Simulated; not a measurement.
A set of 12 reactions (hydrogenolysis), with CCSD(T)/CBS values in kJ/mol:

```
                                                 reaction      ΔE
       `CC[O][GeH]([F])[F]` + H₂ → `[F][GeH2][F]` + `CCO`    28.7
                            `C/C=C/S` + H₂ → `C=CS` + CH₄   -57.7
         `F[SiH2][SiH](F)S` + H₂ → `F[SiH2][SiH2]F` + H₂S    52.7
          `C[S][AlH][CH2]F` + H₂ → `[CH3][AlH][S]C` + H–F  -144.1
      `[NH2][AlH][SiH2]S` + H₂ → `[NH2][AlH][SiH3]` + H₂S    34.2
                     `ClC1=CC1Cl` + H₂ → `ClC1C=C1` + HCl   -84.8
                  `C=N/C(O)=C/F` + H₂ → `O/C=C\F` + `C=N`   -57.0
                        `C/N=C\CN` + H₂ → `C/C=N/C` + NH₃  -115.7
                      `N#CC#CC#N` + H₂ → `C#CC#N` + `C#N`   -45.2
`BS[SiH2][SiH2][SiH3]` + H₂ → `[SiH3][SiH2][SiH3]` + `BS`    34.9
  `C=C([SiH3])[O][AlH][F]` + H₂ → `C=C[O][AlH][F]` + SiH₄   -27.9
                       `CCC(Cl)CCl` + H₂ → `CCCCCl` + HCl   -67.8
```

Computed with an electronic-structure code on PBE0-D4/def2-TZVP structures; ΔE is electronic, products minus reactants. CCSD(T)/CBS is the MP2 limit (def2-TZVPP, def2-QZVPP) plus CCSD(T) − MP2 in def2-TZVPP, frozen cores. This one scheme is used for every species. Double bonds are as drawn, so ΔE can hold a change between cis and trans. DFT in def2-TZVPP. B3LYP here is the variant with VWN-RPA as its local correlation; programs differ in this. For Ge outer-core shells are correlated without core-valence functions, which leaves a few kJ/mol of doubt a bond. Scalar relativity is left out up to krypton. One conformer a species, not always the lowest.

Question: Give the mean, mean absolute and largest difference (level minus CCSD(T)/CBS, kJ/mol) for: PBE0-D4, B3LYP-D4, ωB97X-V, B2PLYP, r2SCAN, PBE0, MP2/def2-TZVPP, SCS-MP2/def2-TZVPP, CCSD/def2-TZVPP, CCSD(T)/def2-TZVPP, HF/def2-QZVPP, MP2/def2-QZVPP, HF/CBS(def2), CCSD/CBS(def2). (Estimate.)

Answer: Computed: 
| level | mean | mean absolute | largest |
| --- | --- | --- | --- |
| PBE0-D4 | 3.0 | 5.3 | 19.2 |
| B3LYP-D4 | 3.3 | 5.4 | 19.6 |
| ωB97X-V | -0.2 | 3.9 | 14.5 |
| B2PLYP | -2.6 | 6.6 | -13.6 |
| r2SCAN | 5.5 | 6.6 | 28.5 |
| PBE0 | -2.3 | 7.4 | 16.7 |
| MP2/def2-TZVPP | 4.8 | 5.8 | 17.3 |
| SCS-MP2/def2-TZVPP | -0.3 | 3.3 | 8.4 |
| CCSD/def2-TZVPP | -7.5 | 7.5 | -13.9 |
| CCSD(T)/def2-TZVPP | -1.7 | 2.6 | -6.7 |
| HF/def2-QZVPP | -22.4 | 23.3 | -36.1 |
| MP2/def2-QZVPP | 5.7 | 7.0 | 16.3 |
| HF/CBS(def2) | -22.4 | 23.3 | -36.0 |
| CCSD/CBS(def2) | -5.8 | 5.8 | -9.8 |

The largest T1 diagnostic in the set is 0.015, for `BS[SiH2][SiH2][SiH3]` (customary mark 0.02).

CCSD(T)/CBS is a level of theory with its own doubt, and the functionals carry their triple-zeta basis error, so these figures describe this set and don't rank the functionals.

Wall times of runs on species here (2 to 14 atoms): PBE0-D4/def2-TZVPP single point (35 runs), 0.05 to 19 s each on 2 to 4 threads, plus one NVIDIA H100 GPU for 2 of the runs; wB97X-V/def2-TZVPP single point (35 runs), 0.15 to 27 s each on 2 to 4 threads, plus one NVIDIA H100 GPU for 2 of the runs; MP2/def2-QZVPP single point (23 runs), 7 to 35 s each on 2 to 4 threads, plus one NVIDIA H100 GPU for 2 of the runs; PBE0-D4/def2-TZVP vibrational analysis (29 runs), 0.15 s to 5.1 min each on 2 to 4 threads, plus one NVIDIA H100 GPU for one of the runs. They ran on various AMD EPYC, Arm Neoverse and Intel Xeon processors (where recorded). Some hosts and some GPUs were shared, so the times are rough. The program was a development build.
